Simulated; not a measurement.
Input and output for Fe(mmp)2 (C10H22FeO4).

```yaml
crystal:
  periodic: [false, false, false]
  atoms:
    - {symbol: Fe, position_ang: [0.207689, -0.357956, -0.295570]}
    - {symbol: O, position_ang: [0.965706, -1.096180, 1.227833]}
    - {symbol: C, position_ang: [2.167615, -0.570670, 1.708269]}
    - {symbol: C, position_ang: [3.350351, -1.258838, 1.011211]}
    - {symbol: C, position_ang: [2.244779, -0.763804, 3.223961]}
    - {symbol: C, position_ang: [2.188999, 0.942474, 1.398005]}
    - {symbol: O, position_ang: [1.778631, 1.084526, 0.035850]}
    - {symbol: C, position_ang: [1.629527, 2.414260, -0.432507]}
    - {symbol: H, position_ang: [3.259238, -2.347308, 1.144288]}
    - {symbol: H, position_ang: [3.327653, -1.043009, -0.068953]}
    - {symbol: H, position_ang: [4.323366, -0.930586, 1.413894]}
    - {symbol: H, position_ang: [2.255750, -1.840623, 3.451877]}
    - {symbol: H, position_ang: [1.353667, -0.325707, 3.700338]}
    - {symbol: H, position_ang: [3.147989, -0.304350, 3.659556]}
    - {symbol: H, position_ang: [3.191278, 1.392942, 1.533586]}
    - {symbol: H, position_ang: [1.464176, 1.473418, 2.047762]}
    - {symbol: H, position_ang: [1.149956, 2.342246, -1.418119]}
    - {symbol: H, position_ang: [2.612784, 2.910937, -0.510466]}
    - {symbol: H, position_ang: [0.979489, 2.998109, 0.245262]}
    - {symbol: O, position_ang: [-0.596397, 0.459915, -1.753271]}
    - {symbol: C, position_ang: [-1.927500, 0.157085, -2.049904]}
    - {symbol: C, position_ang: [-1.988931, -1.086515, -2.948791]}
    - {symbol: C, position_ang: [-2.587614, 1.354756, -2.735776]}
    - {symbol: C, position_ang: [-2.664373, -0.123597, -0.721531]}
    - {symbol: O, position_ang: [-1.825769, -1.003573, 0.031096]}
    - {symbol: C, position_ang: [-2.268486, -1.313742, 1.341662]}
    - {symbol: H, position_ang: [-1.365547, -0.914828, -3.839125]}
    - {symbol: H, position_ang: [-1.585048, -1.959377, -2.411347]}
    - {symbol: H, position_ang: [-3.017186, -1.319452, -3.272972]}
    - {symbol: H, position_ang: [-2.084113, 1.545237, -3.695886]}
    - {symbol: H, position_ang: [-2.471865, 2.252571, -2.108501]}
    - {symbol: H, position_ang: [-3.660449, 1.187601, -2.929977]}
    - {symbol: H, position_ang: [-3.655548, -0.593169, -0.872984]}
    - {symbol: H, position_ang: [-2.795248, 0.819599, -0.153463]}
    - {symbol: H, position_ang: [-1.439516, -1.843807, 1.829973]}
    - {symbol: H, position_ang: [-3.172183, -1.947498, 1.306345]}
    - {symbol: H, position_ang: [-2.492846, -0.391079, 1.908365]}
basis:
  gaussian: {orbitals: 6-31G}
magnetization: {spin_polarized: false, initial_magnetization: 4}
hamiltonian: {xc: {name: r2SCANh}}
```

```sh
$ dft run in.yaml --threads 2 --pin off --events-out ev --progress --plain --max-ram 32768MiB --backend cuda --devices 0, --max-vram 18GiB
```

It prints (some lines left out):

```
Functional definition: r2SCANh
2548 factors; integrals over basis functions are off by at most 1.8e-4 eV
mean field evaluation 1: about -53264.5651 eV, gradient 9.3e1 eV
mean field evaluation 2: about -53264.8934 eV, gradient 9.3e1 eV
mean field evaluation 4: about -53140.7130 eV, gradient 2.2e2 eV
mean field evaluation 8: about -53284.7579 eV, gradient 2.7e0 eV
mean field evaluation 16: about -53284.8131 eV, gradient 1.6e-1 eV
mean field evaluation 32: about -53284.8132 eV, gradient 2.1e-4 eV
mean field -53284.81320034 eV, -1958.1807673690 hartree, gradient 1.0e-5 eV, S^2 6.000000; 6 other end points of the search recorded, 0 dependent functions left out
reference -53284.81322077 eV, -1958.1807681198 hartree; 72, 68 occupied and 127, 131 virtual orbitals, 2548 factors
Total energy: -53284.81322077 eV, -1958.1807681198 hartree
```

Run time 15 s (2 threads of AMD EPYC 7R13 on a shared host and a share (18 GiB) of an NVIDIA H100 80GB HBM3), peak host memory 1.1 GiB.

The 6-31G sets use Cartesian d functions.

With spin_polarized false and unpaired electrons the run is restricted open-shell.
